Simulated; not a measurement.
Valence configurations of the nobelium ion No+ (all share [Rn]). Calculated with a radial shooting solver on a logarithmic mesh with Libxc functionals: scalar-relativistic Kohn-Sham, r2SCAN, spin-polarised, spherical densities, finite nucleus; open shells are filled with parallel spins first (spin-orbit coupling, left out, can overturn this in heavy ions); meta-GGA in the generalised Kohn-Sham scheme; Fermi nuclear charge, rms radius 5.9 fm (estimated from 0.836 A^(1/3) + 0.57 fm). Energies are relative to 5f14 7s1; eigenvalues in eV for spin up.

| valence | E (eV) | moment (Bohr magnetons) | e(5f) | e(6d) | e(7p) | e(7s) |
|---|---|---|---|---|---|---|
| 5f14 7s1 | 0.000 | 1 | -12.951 | - | - | -10.226 |
| 5f13.5 7s1.5 | 2.559 | 1 | -16.378 | - | - | -10.858 |
| 5f14 6d1 | 3.924 | 1 | -12.168 | -5.620 | - | - |
| 5f13.5 7s1 7p0.5 | 4.529 | 2 | -17.235 | - | -6.404 | -11.699 |
| 5f14 7p1 | 4.656 | 1 | -14.841 | - | -6.356 | - |
| 5f13 7s2 | 5.961 | 1 | -19.876 | - | - | -11.416 |
| 5f13 6d1 7s1 | 8.295 | 3 | -18.462 | -7.868 | - | -11.510 |
| 5f13 7s1 7p1 | 10.466 | 3 | -21.577 | - | -7.333 | -13.055 |
| 5f13 7p2 | 16.068 | 3 | -23.307 | - | -8.063 | - |
| 5f12 6d2 7s1 | 19.311 | 5 | -23.828 | -9.484 | - | -12.515 |

NIST lists [Rn] 5f14 7s1 as the ground configuration; this level of theory agrees among the configurations tried. The energies are those of spherical high-spin densities, not of single terms.

Run times: 10 timed runs behind this took 0.44 to 0.48 s of wall time each (median 0.46 s), on one thread (processor not recorded).
